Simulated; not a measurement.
An input meant for the cluster Sr5S5⁻ (charge -1, doublet; atoms displaced at random, 0.08 Å in each coordinate).

```yaml
crystal:
  periodic: [false, false, false]
  atoms:
    - {symbol: Sr, position_ang: [0.849783, 1.730963, -2.590452]}
    - {symbol: Sr, position_ang: [-0.984243, 2.211493, 0.394574]}
    - {symbol: Sr, position_ang: [1.655309, 4.822866, -0.469614]}
    - {symbol: Sr, position_ang: [-0.851937, -1.910683, -0.699759]}
    - {symbol: Sr, position_ang: [3.102522, 1.691570, 1.086767]}
    - {symbol: S, position_ang: [-1.761875, 0.354531, -1.837972]}
    - {symbol: S, position_ang: [3.368385, 2.772849, -1.417671]}
    - {symbol: S, position_ang: [1.232082, -0.010336, 0.213998]}
    - {symbol: S, position_ang: [1.182283, 3.387604, 1.824938]}
    - {symbol: Xx, position_ang: [-0.492104, 3.825155, -1.767139]}
basis:
  gaussian: {orbitals: def2-mTZVP}
total_charge: -1
magnetization: {spin_polarized: true, initial_magnetization: 1}
hamiltonian: {xc: {name: CAM-B3LYP}}
scf: {lower_state_search: light}
output: {forces: true}
```

```sh
$ dft run in.yaml --threads 4 --pin off --events-out ev --progress --plain --max-ram 6963MiB
```

(1) Predict how the program answers.

Results:

(1) The input was rejected before any iteration. An element symbol is wrong.
```
Error: YAML parse error: error: line 13 column 16: `Xx` is not an element symbol (H … Og, case-exact)
11 |     - {symbol: S, position_ang: [1.232082, -0.010336, 0.213998]}
12 |     - {symbol: S, position_ang: [1.182283, 3.387604, 1.824938]}
13 |     - {symbol: Xx, position_ang: [-0.492104, 3.825155, -1.767139]}
14 | basis:
15 |   gaussian: {orbitals: def2-mTZVP}
```

The run behind this (10 atoms in its input) lasted 0.05 s of wall time on 4 threads of Intel Xeon at 2.5 GHz. The host was shared, and the program was a development build.
